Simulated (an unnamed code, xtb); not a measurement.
## Two structures of C2H2LiN

We compare X, `[Li][N]=C=C`, a singlet, with Y, a singlet given by its coordinates. Both are isolated molecules in the gas phase, relaxed with PBE0-D4/def2-TZVP.

X (Å):

```yaml
atoms:
  - { symbol: C, position_ang: [-0.2515, 0.0176, -0.0888] }
  - { symbol: C, position_ang: [0.4588, -0.3673, 0.9709] }
  - { symbol: Li, position_ang: [-1.8070, 0.8607, -2.4095] }
  - { symbol: N, position_ang: [-0.8864, 0.3618, -1.0361] }
  - { symbol: H, position_ang: [0.5638, 0.2892, 1.8222] }
  - { symbol: H, position_ang: [0.9329, -1.3379, 0.9838] }
```

Y (Å):

```yaml
atoms:
  - { symbol: C, position_ang: [-0.5599, -0.5319, -0.3118] }
  - { symbol: C, position_ang: [0.4002, -0.0450, 0.5521] }
  - { symbol: Li, position_ang: [-0.3136, 1.6299, -0.0275] }
  - { symbol: N, position_ang: [1.0594, 0.7228, 1.1586] }
  - { symbol: H, position_ang: [-1.4083, -1.0342, 0.1422] }
  - { symbol: H, position_ang: [-0.1985, -0.9921, -1.2260] }
```

Close contacts (Å): C1–C2 1.38, C1–Li3 2.19, C2–Li3 1.91, C2–N4 1.18, Li3–N4 2.03, C1–H5 1.09, C1–H6 1.09.

Which of the two would you expect CCSD(T)/def2-TZVPP electronic energies to favour?

Structure Y; the calculation gives E(Y) − E(X) = −5.5 kcal/mol.

How the difference moves with the method:

```tsv
level	geometry	E(Y) − E(X) (kcal/mol)	departure from the last row (kcal/mol)	job, with rough time for the two
PBE0-D4/def2-TZVP	PBE0-D4/def2-TZVP	−3.8	+1.7	optimisation, 43 s
HF/def2-TZVPP	PBE0-D4/def2-TZVP	−2.1	+3.5	part of the CCSD(T) run
MP2/def2-TZVPP	PBE0-D4/def2-TZVP	−5.9	−0.4	part of the CCSD(T) run
CCSD(T)/def2-TZVPP	PBE0-D4/def2-TZVP	−5.5		single point, 34 s
```

The levels shown agree on the order. The largest departure from CCSD(T)/def2-TZVPP is that of HF/def2-TZVPP, 3.5 kcal/mol. Levels run at GFN2-xTB geometries aren't shown.

With harmonic frequencies from PBE0-D4/def2-TZVP (ideal gas, rigid rotor, one conformer each, 1000 K, 1 atm): the zero-point term adds +0.8 kcal/mol; ΔH is −5.6 and ΔG −3.5 kcal/mol.

The correlated steps freeze 3 core orbitals; the last core shell of Li is correlated, in a basis made for valence electrons. Run with the unnamed code; the last row on 2 threads of Intel(R) Xeon(R) Processor @ 2.50GHz (Skylake/Cascade Lake) on a shared host.
